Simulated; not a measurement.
Reactions of CH7BO3Si, SMILES `COB(O)O[SiH3]`.

Computed with an electronic-structure code on PBE0-D4/def2-TZVP structures; ΔE is electronic, products minus reactants. CCSD(T)/CBS is the MP2 limit (def2-TZVPP, def2-QZVPP) plus CCSD(T) − MP2 in def2-TZVPP, frozen cores. This one scheme is used for every species. def2 core potentials past Kr. For Sb outer-core shells are correlated without core-valence functions, which leaves a few kJ/mol of doubt a bond. Each species was taken in one conformer, which may not be the lowest.

(1) Order these by ΔE at CCSD(T)/CBS, lowest first. (Estimate.)
A. `COB(O)O[SiH3]` + `C=C=C(O)Cl` → `C=C=C(Cl)O[SiH3]` + `COB(O)O`
B. `COB(O)O[SiH3]` + `OC1(F)C=C1` → `COC1(F)C=C1` + `OB(O)O[SiH3]`
C. `COB(O)O[SiH3]` + CH₄ → `COB(C)O` + `O[SiH3]`
D. `COB(O)O[SiH3]` + NH₃ → `NB(O)O[SiH3]` + CH₃OH
E. `COB(O)O[SiH3]` + `C[CH](C)[SbH2]` → `COB(O)C(C)C` + `[SiH3][O][SbH2]`
F. `COB(O)O[SiH3]` + `O[SiH](O)S` → `O[SiH](O)S[SiH3]` + `COB(O)O`
G. `COB(O)O[SiH3]` + `NC(O)(F)F` → `CNC(O)(F)F` + `OB(O)O[SiH3]`

Largest T1 diagnostic: 0.014, for `[SiH3][O][SbH2]`.

Results:

(1) G (-41.0 kJ/mol), B (-23.9 kJ/mol), A (-8.1 kJ/mol), F (+11.7 kJ/mol), D (+25.8 kJ/mol), E (+89.2 kJ/mol), C (+115.1 kJ/mol).

Wall-clock times of runs on species here: PBE0-D4/def2-TZVP vibrational analysis (17 runs), 1.7 s to 3 min each. They ran on 2 to 4 threads of various AMD EPYC, Arm Neoverse and Intel Xeon processors (where recorded). Some shared hosts; development build.
